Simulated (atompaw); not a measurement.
# Scattering properties, PAW (atompaw) potential for Ta (Z = 73)

```json
{"Element": "tantalum (Ta)", "Generator": "atompaw 4.2.0.5", "Type": "PAW", "Functional": "PBE", "Relativity": "scalar-relativistic", "Frozen core": "[Kr] 4d10 4f14 5s2", "Valence charge": "11", "Reference configuration": "5p6 5d3 6s1 6p0 (charge +1)", "Partial waves": "6s (bound): rc 3.00 bohr; 6s channel at 0.05 Ry: rc 3.00 bohr; 5p (bound): rc 1.80 bohr; 6p (bound, empty): rc 2.65 bohr; 5d (bound): rc 2.50 bohr; 5d channel at 1.45 Ry: rc 2.50 bohr; 5f channel at -0.05 Ry: rc 3.00 bohr", "Local potential": "bessel scheme, radius 2.50 bohr", "Core correction": "smooth core density matched at 1.50 bohr", "Augmentation charge": "sinc compensation charge, radius 2.60 bohr; PAW radius 3.00 bohr; waves and projectors: custom rrkj gramschmidtortho"}
```

The phase is arctan(r·u′/u) with u = r·R(r), unwrapped; energies in Ry, scanned from -5 to 5 Ry. A pole is an energy at which the radial function vanishes at the test radius. The pseudo phase is shifted by a multiple of π to meet the all-electron one at the reference energy, and phase errors are pseudo minus all-electron; the curves can meet again beyond the range given. Levels narrower than the energy grid can be missing from the lists of poles. n/a: not evaluated, since a narrow level or a reset projector energy made the automatic matching unsafe.

Problem. For each channel, where are the poles, and over which energies does the pseudopotential scatter like the atom?

Solution.

| channel | radius (bohr) | reference energy (Ry) | poles, all-electron | poles, pseudo | unbroken range about the reference energy with phases within 0.05 rad | phase error 1 Ry above the reference energy (rad) |
| --- | --- | --- | --- | --- | --- | --- |
| s | 3.02 | -0.85 | 0.63 | 0.63, 3.20 | below 2.3 | -0.000 |
| p | 3.02 | -0.49 | -3.39, 1.93 | -3.39, 1.84 | below 3.5 | -0.004 |
| d | 3.02 | -0.77 | -0.41, 4.23 | -0.41, 4.20 | the whole range | -0.000 |
| f | 3.02 | -0.05 | 2.46 | 2.51 | n/a | n/a |

Phases in the d channel:

```csv
E (Ry),all-electron,pseudo
-5.00,1.413,1.413
-4.76,1.408,1.408
-4.52,1.403,1.403
-4.28,1.397,1.397
-4.04,1.391,1.391
-3.80,1.384,1.384
-3.56,1.377,1.376
-3.32,1.368,1.367
-3.08,1.357,1.357
-2.84,1.345,1.345
-2.60,1.330,1.330
-2.36,1.312,1.312
-2.12,1.287,1.287
-1.88,1.254,1.254
-1.64,1.202,1.202
-1.40,1.110,1.110
-1.16,0.882,0.882
-0.92,-0.106,-0.106
-0.68,-1.276,-1.276
-0.44,-1.550,-1.550
-0.20,-1.665,-1.665
0.04,-1.741,-1.741
0.28,-1.808,-1.808
0.52,-1.882,-1.883
0.76,-1.979,-1.980
1.00,-2.128,-2.128
1.24,-2.396,-2.396
1.48,-2.919,-2.919
1.72,-3.619,-3.620
1.96,-4.072,-4.072
2.20,-4.300,-4.300
2.44,-4.426,-4.427
2.68,-4.506,-4.507
2.92,-4.561,-4.562
3.16,-4.602,-4.604
3.40,-4.635,-4.636
3.64,-4.661,-4.663
3.88,-4.684,-4.686
4.12,-4.704,-4.706
4.36,-4.722,-4.725
4.60,-4.740,-4.743
4.84,-4.757,-4.761
```

The atompaw run behind this needed 23 s of wall time on one thread (processor not recorded).
